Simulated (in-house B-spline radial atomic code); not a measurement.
## Ionising Db⁵⁺ with different functionals

Computed with a radial B-spline atomic code at the basis-set limit: four-component Dirac-Coulomb Hamiltonian, Fermi nucleus of rms radius 5.95995 fm, spin-restricted, spherical fractional occupations for the functionals, and exact exchange of hybrids averaged over the configuration. The ionisation energy is the difference of two self-consistent energies, [Rn] 5f14 → [Rn] 5f13, without Breit or QED terms; ε is the level of the shell that loses the electron (mean over j). The electron is taken from both j subshells in proportion to 2j + 1, so the result is a j average, not the step between ground levels.

```json
{"method": "B97-1", "rung": "global hybrid", "ΔSCF (eV)": "85.96", "-ε(5f) (eV)": "78.63"}
{"method": "BHandHLYP", "rung": "global hybrid", "ΔSCF (eV)": "85.46", "-ε(5f) (eV)": "82.06"}
{"method": "CAM-B3LYP", "rung": "range-separated hybrid", "ΔSCF (eV)": "85.88", "-ε(5f) (eV)": "80.47"}
{"method": "HSE06", "rung": "range-separated hybrid", "ΔSCF (eV)": "85.98", "-ε(5f) (eV)": "78.77"}
```

(1) Among the functionals, which spreads more, the ΔSCF values or the orbital energies?

(2) How do they compare with the NIST value?

Results:

(1) The orbital energies: ΔSCF values span about 0.52 eV and the orbital energies 3.43 eV; here energy differences depend much less on the functional than eigenvalues do.

(2) NIST lists 86 eV ± 2 (tabulated theory, ground level to ground level). Errors run from -0.54 to -0.02 eV; all lie within about twice that uncertainty, so the table can't rank the methods.

Cost: 4 timed runs behind this took 4.2 to 14 s of wall time each, on one thread (processor not recorded).
